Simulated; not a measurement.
V II, configuration [Ar] 3d4. All-electron calculation, scalar-relativistic Kohn-Sham, PBE, spin-polarised, spherical densities, finite nucleus; open shells are filled with parallel spins first; Fermi nuclear charge, rms radius 3.6002 fm. Program: a radial shooting solver on a logarithmic mesh with Libxc functionals.

Normalised radial functions P(r) = r R(r), r in bohr:

| r | 3s up |
|---|---|
| 0.003205 | 0.0739 |
| 0.004107 | 0.0924 |
| 0.005305 | 0.1155 |
| 0.006853 | 0.1432 |
| 0.008781 | 0.1745 |
| 0.01134 | 0.2109 |
| 0.01465 | 0.2497 |
| 0.01893 | 0.2878 |
| 0.02426 | 0.3184 |
| 0.03133 | 0.3351 |
| 0.04047 | 0.3245 |
| 0.05186 | 0.2747 |
| 0.067 | 0.1695 |
| 0.08654 | 0.0042 |
| 0.1118 | -0.2086 |
| 0.1433 | -0.4210 |
| 0.1851 | -0.5749 |
| 0.239 | -0.5716 |
| 0.3063 | -0.3538 |
| 0.3957 | 0.0816 |
| 0.5111 | 0.6064 |
| 0.6603 | 1.0165 |
| 0.8461 | 1.1379 |
| 1.093 | 0.9597 |
| 1.412 | 0.6191 |
| 1.809 | 0.3100 |
| 2.337 | 0.1110 |
| 3.019 | 0.0270 |
| 3.9 | 0.0041 |
| 4.997 | 0.0004 |
| 6.455 | 0.0000 |

3s up: eigenvalue -74.075 eV, 2 radial nodes at r = 0.0870, 0.380 bohr, <r> = 0.956 bohr, 90 % of the charge inside 1.44 bohr.

Time and hardware: the calculation behind this took 0.16 s of wall time on one thread (processor not recorded).
